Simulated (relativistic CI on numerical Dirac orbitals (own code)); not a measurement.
**Line list: Forbidden lines, Th³⁴⁺**

These numbers are calculated, not measured: Dirac-Coulomb-Breit CI, separate exchange-only KLI orbitals for each configuration, QED by a radiative potential, unscaled Slater integrals (own radial code, finite nucleus).

Configuration list (outside the closed core [Ar] 3d10): 4s2.4p6.4d10.4f10, 4s2.4p6.4d10.4f9.5s, 4s2.4p6.4d9.4f11, 4s2.4p6.4d10.4f8.5s2, 4s2.4p6.4d8.4f12, 4s2.4p5.4d10.4f11, 4s.4p6.4d10.4f11, 4s2.4p4.4d10.4f12, 4s2.4p6.4d10.4f9.6s, 4p6.4d10.4f12, 4s.4p6.4d9.4f12, 4s.4p5.4d10.4f12. Levels of other configurations are missing.

| λ vac (Å) | Lower | Upper | Type | A (s⁻¹) | gf | Branching (%) |
| --- | --- | --- | --- | --- | --- | --- |
| 697.43 | 4s2.4p6.4d10.4f10 5I_8 [1] | 4s2.4p6.4d10.4f10 3I_7 [18] | M1 | 1.92e+03 | 2.10e-06 | 44.7 |
| 749.30 | 4s2.4p6.4d10.4f10 5I_8 [1] | 4s2.4p6.4d10.4f10 3L_9 [16] | M1 | 1.44e+03 | 2.31e-06 | 91.2 |
| 799.57 | 4s2.4p6.4d10.4f10 3G_5 [2] | 4s2.4p6.4d10.4f10 1H_5 [24] | M1 | 4.18e+03 | 4.41e-06 | 58.5 |
| 956.90 | 4s2.4p6.4d10.4f10 5I_8 [1] | 4s2.4p6.4d10.4f10 5I_8 [8] | M1 | 1.23e+04 | 2.87e-05 | 99.1 |
| 989.20 | 4s2.4p6.4d10.4f10 5I_7 [5] | 4s2.4p6.4d10.4f10 3H_6 [26] | M1 | 2.30e+04 | 4.39e-05 | 90.6 |
| 1123.2 | 4s2.4p6.4d10.4f10 5I_7 [5] | 4s2.4p6.4d10.4f10 3K_6 [22] | M1 | 5.05e+03 | 1.24e-05 | 74.4 |
| 1184.4 | 4s2.4p6.4d10.4f10 3F_4 [7] | 4s2.4p6.4d10.4f10 5D_3 [25] | M1 | 4.39e+03 | 6.46e-06 | 54.4 |
| 1241.5 | 4s2.4p6.4d10.4f10 3D_2 [3] | 4s2.4p6.4d10.4f10 3F_2 [15] | M1 | 7.31e+03 | 8.45e-06 | 98.0 |
| 1326.0 | 4s2.4p6.4d10.4f10 3G_5 [2] | 4s2.4p6.4d10.4f10 5G_6 [12] | M1 | 2.12e+03 | 7.26e-06 | 36.8 |
| 1337.4 | 4s2.4p6.4d10.4f10 3D_2 [3] | 4s2.4p6.4d10.4f10 3D_1 [14] | M1 | 9.98e+03 | 8.03e-06 | 99.7 |
| 1353.3 | 4s2.4p6.4d10.4f10 3G_5 [2] | 4s2.4p6.4d10.4f10 3G_4 [11] | M1 | 1.15e+04 | 2.84e-05 | 95.7 |
| 1360.6 | 4s2.4p6.4d10.4f10 3D_2 [3] | 4s2.4p6.4d10.4f10 5F_3 [13] | M1 | 4.54e+03 | 8.82e-06 | 71.0 |
| 1360.8 | 4s2.4p6.4d10.4f10 5I_8 [1] | 4s2.4p6.4d10.4f10 5I_7 [5] | M1 | 1.49e+04 | 6.19e-05 | 100.0 |
| 1409.5 | 4s2.4p6.4d10.4f10 3F_4 [6] | 4s2.4p6.4d10.4f10 3F_3 [20] | M1 | 5.60e+03 | 1.17e-05 | 58.4 |
| 1413.2 | 4s2.4p6.4d10.4f10 3H_6 [4] | 4s2.4p6.4d10.4f10 5G_5 [17] | M1 | 5.45e+03 | 1.79e-05 | 66.7 |
| 1471.7 | 4s2.4p6.4d10.4f10 3G_5 [2] | 4s2.4p6.4d10.4f10 5F_5 [10] | M1 | 4.53e+03 | 1.62e-05 | 63.6 |
| 1599.0 | 4s2.4p6.4d10.4f10 3F_4 [7] | 4s2.4p6.4d10.4f10 5D_4 [19] | M1 | 5.05e+03 | 1.74e-05 | 68.4 |
| 1853.4 | 4s2.4p6.4d10.4f10 3H_6 [4] | 4s2.4p6.4d10.4f10 5G_6 [12] | M1 | 1.32e+03 | 8.81e-06 | 22.8 |
| 2150.8 | 4s2.4p6.4d10.4f10 3H_6 [4] | 4s2.4p6.4d10.4f10 5F_5 [10] | M1 | 2.28e+03 | 1.74e-05 | 32.0 |
| 2167.8 | 4s2.4p6.4d10.4f10 5I_7 [5] | 4s2.4p6.4d10.4f10 5G_6 [12] | M1 | 2.32e+03 | 2.12e-05 | 40.2 |

Terms are leading LS components. Brackets give the number of a level in order of energy, since labels repeat. The list gives strong lines, with weight on those to low levels, among the lowest 200 of 2897 levels, so that lines to higher ones, which can be the strongest, are missing. Levels whose partners in the same complex of configurations lie outside the list can be far off, and so can their lines. Rates are taken at the computed energies, electric ones in the length gauge.

At this charge energies of transitions that change n are usually good to better than 1 %, and those within a shell (Δn = 0) to a few per cent. Terms inside the open d or f shell come out 10 to 20 % too wide with unscaled integrals.

(1) From the table, what is the radiative lifetime of 4s2.4p6.4d10.4f10 5G_6?

## Answers

(1) The listed rates from this level add up to about 5.75e+03 s⁻¹, 100 % of its decay; with all channels τ = 1.74e-04 s.

LS names give the leading component of a level, which can be under half, so a name can repeat, a term be missing and a line seem to break the LS rules.

Time and hardware: the calculation behind this took 1.2 s of wall time on one thread (processor not recorded).
